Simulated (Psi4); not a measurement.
Here is a job for Psi4.
```
memory 2 GB

molecule mol {
0 1
C     2.398750   -0.435344    0.391490
C     1.111252   -0.314258    0.322336
C    -0.175696   -0.181492    0.238519
C    -1.196903   -0.828416    1.114013
Cl   -0.846145    0.853260   -1.014258
H     2.926042   -1.209099   -0.144728
H     2.999324    0.223512    0.999343
H    -1.865042   -1.445609    0.515286
H    -1.794597   -0.068466    1.615061
H    -0.705679   -1.448699    1.859269
}

set {
  basis def2-svp
  reference rhf
  freeze_core true
}

energy('mp3')
print_variables()
```

Give the total energy at the level MP3/def2-SVP in Psi4.

-614.262695 Ha

Estimate the MP2 correlation energy that MP3/def2-SVP returns for this input.

-0.6641 Eh

Give the number of basis functions at the level MP3/def2-SVP.

99

Give the nuclear repulsion energy at the level MP3/def2-SVP.

193.1564 Eh
